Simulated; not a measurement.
A set of 12 reactions (ligand exchange), with CCSD(T)/CBS values in kJ/mol:

```
                                                                                 reaction      ΔE
                                             `N[SiH2][SeH]` + HBr → `[SeH][SiH2]Br` + NH₃   -42.0
                   `CCO[SiH2]Cl` + `C[NH][GeH2][Cl]` → `C[N]([SiH2]Cl)[GeH2][Cl]` + `CCO`    37.2
                                `[OH][AlH][SH]` + `N[SiH3]` → `[OH][AlH][NH][SiH3]` + H₂S    10.9
                                        `C=C(Cl)[SiH2]S` + `OCS` → `OCS[SiH2]S` + `C=CCl`   -69.0
`[BH2][Al]([SiH3])[O][SiH3]` + `[GeH3][SeH]` → `[SiH3][Se][GeH3]` + `[BH2][AlH][O][SiH3]`   -60.4
                                      `NC[SiH2][AlH2]` + CH₃NH₂ → `CN[SiH2]CN` + `[AlH3]`   -48.7
                                      `[SiH3][SiH2]S` + `OBCl` → `[SiH3][SiH2]OBCl` + H₂S   -20.6
                               `[CH3][In]([Cl])[C]#N` + HI → `[CH3][In]([Cl])[I]` + `C#N`  -115.6
                                     `B[N](C)[ZnH]` + `NC(F)S` → `BNC(F)S` + `C[NH][ZnH]`    25.2
                             `F/C=[CH]/[AlH2]` + `O[SiH2]S` → `[AlH2][O][SiH2]S` + `C=CF`  -139.6
                                       `C=C[Si](C)(F)Cl` + HBr → `C[Si](F)(Cl)Br` + `C=C`   -88.3
                            `OB[NH][AlH2]` + `[OH][SnH3]` → `OB[O][SnH3]` + `[NH2][AlH2]`   -51.9
```

Isolated molecules relaxed with PBE0-D4/def2-TZVP; ΔE leaves out vibrations. CCSD(T)/CBS is the MP2 limit (def2-TZVPP, def2-QZVPP) plus CCSD(T) − MP2 in def2-TZVPP, frozen cores. This one scheme is used for every species. DFT in def2-TZVPP. B3LYP here is the variant with VWN-RPA as its local correlation; programs differ in this. Elements past krypton have def2 core potentials. For Br, Ge, I, In, Se, Sn outer-core shells are correlated without core-valence functions, which leaves a few kJ/mol of doubt a bond. Scalar relativity is left out up to krypton. Each species was taken in one conformer, which may not be the lowest.

Task: Give the mean, mean absolute and largest difference (level minus CCSD(T)/CBS, kJ/mol) for: PBE-D4, r2SCAN-D4, PBE0-D4, B3LYP-D4, ωB97X-V, ωB97M-V, r2SCAN, PBE0, B3LYP, HF/def2-TZVPP, SCS-MP2/def2-TZVPP, MP2/def2-QZVPP, MP2/CBS(def2), CCSD/CBS(def2). (An estimate is asked.)

Result: The calculation gave: 
| level | mean | mean absolute | largest |
| --- | --- | --- | --- |
| PBE-D4 | 6.0 | 7.9 | 19.0 |
| r2SCAN-D4 | 2.3 | 3.5 | -7.5 |
| PBE0-D4 | 4.2 | 5.7 | 13.3 |
| B3LYP-D4 | 0.6 | 2.5 | 5.7 |
| ωB97X-V | 2.1 | 2.5 | 9.2 |
| ωB97M-V | 0.8 | 2.5 | 8.6 |
| r2SCAN | 2.6 | 4.1 | -7.2 |
| PBE0 | 5.7 | 6.7 | 17.5 |
| B3LYP | 3.3 | 3.7 | 12.1 |
| HF/def2-TZVPP | -1.1 | 6.9 | 17.1 |
| SCS-MP2/def2-TZVPP | -0.3 | 4.1 | -9.5 |
| MP2/def2-QZVPP | -2.5 | 2.8 | -11.1 |
| MP2/CBS(def2) | -3.4 | 4.4 | -13.6 |
| CCSD/CBS(def2) | -0.4 | 1.4 | -3.0 |

The largest T1 diagnostic in the set is 0.016, for `B[N](C)[ZnH]` (customary mark 0.02).

CCSD(T)/CBS is a level of theory with its own doubt, and the functionals carry their triple-zeta basis error, so these figures describe this set and don't rank the functionals.

Wall-clock times of runs on species here (2 to 15 atoms): PBE-D4/def2-TZVPP single point (46 runs), 0.2 to 4.7 s each on 2 to 4 threads, plus one NVIDIA H100 GPU for 2 of the runs; B3LYP-D4/def2-TZVPP single point (46 runs), 0.25 to 9.5 s each on 2 to 4 threads, plus one NVIDIA H100 GPU for 2 of the runs; wB97X-V/def2-TZVPP single point (46 runs), 0.45 to 15 s each on 2 to 4 threads, plus one NVIDIA H100 GPU for 2 of the runs; CCSD(T)/def2-QZVPP single point (13 runs), 2.6 s to 4.8 min each on 2 to 4 threads, plus one NVIDIA H100 GPU for 2 of the runs; PBE0-D4/def2-TZVP relaxation (46 runs), 0.6 to 99 s each on 2 to 4 threads, plus one NVIDIA H100 GPU for 3 of the runs; PBE0-D4/def2-TZVP vibrational analysis (36 runs), 2.9 s to 5.1 min each on 2 to 4 threads, plus one NVIDIA H100 GPU for one of the runs. They ran on various AMD EPYC, Arm Neoverse and Intel Xeon processors (where recorded). Some hosts and some GPUs were shared, so the times are rough. The program was a development build.
